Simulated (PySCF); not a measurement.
C₇H₉PSe.
Atom-mapped SMILES: `[CH:1]#[C:2][P@@:3](=[Se:4])([CH:5]=[CH2:6])[CH:7]1[CH2:8][CH2:9]1` (hydrogens: H10 on C1; H11 on C5; H12, H13 on C6; H14 on C7; H15, H16 on C8; H17, H18 on C9)

Structure used (PBE0-D3(BJ)/def2-SVP), in Å, numbered top down from 1:
```
atom  x, y, z in Å
C1     1.498    2.481   -0.747
C2     0.977    1.385   -0.707
P3     0.182   -0.195   -0.739
Se4   -0.201   -0.946   -2.660
C5     1.260   -1.253    0.251
C6     2.445   -0.899    0.749
C7    -1.291    0.055    0.285
C8    -2.437   -0.912    0.153
C9    -2.575    0.476   -0.372
H10    1.958    3.452   -0.788
H11    0.865   -2.269    0.369
H12    2.849    0.109    0.612
H13    3.058   -1.616    1.304
H14   -1.056    0.454    1.277
H15   -2.331   -1.708   -0.591
H16   -2.954   -1.192    1.074
H17   -2.554    0.594   -1.460
H18   -3.194    1.197    0.169
```

All values: PBE0/pcSseg-1 (PySCF, non-relativistic), on one gas-phase PBE0-D3(BJ)/def2-SVP geometry that isn't relaxed in the solvent. The solvent is an IEF-PCM continuum (van der Waals radii × 1.2). The model holds no explicit solvent molecules, cavitation or dispersion. Spin–orbit coupling is left out although an atom past zinc is present.

| run | E − E(gas) (kJ/mol) | HOMO (eV) | HOMO–LUMO gap (eV) | dipole (D) |
| --- | --- | --- | --- | --- |
| gas | 0.00 | -6.13 | 5.10 | 4.50 |
| P | -25.46 | -6.45 | 5.42 | 5.90 |
| Q | -13.70 | -6.29 | 5.27 | 5.24 |

Problem. The runs were made in chloroform and cyclohexane. Which run belongs to which solvent?

Solution. P = chloroform, Q = cyclohexane. The dielectric constants are 2.017 (cyclohexane), 4.711 (chloroform), and the energy falls further as ε rises. In this model the ground state sees the solvent through ε alone.

Problem. How constant is the ratio of the lowering to (ε − 1)/(2ε + 1)?

Solution. 
| solvent | (ε − 1)/(2ε + 1) | E − E(gas) (kJ/mol) | ratio (kJ/mol) | polarisation term (kJ/mol) |
| --- | --- | --- | --- | --- |
| cyclohexane | 0.202 | -13.70 | -67.9 | -14.92 |
| chloroform | 0.356 | -25.46 | -71.5 | -29.78 |

The ratio changes by +5.4 % in size from cyclohexane to chloroform. The polarisation term is half the interaction of the solute with the induced surface charges.

Hardware: one thread, Arm Neoverse V1 (aarch64), shared host. Cost: 53 s wall, 1.4 GiB resident at most. This is the whole shielding run at PBE0/pcSseg-1 in chloroform, SCF included.
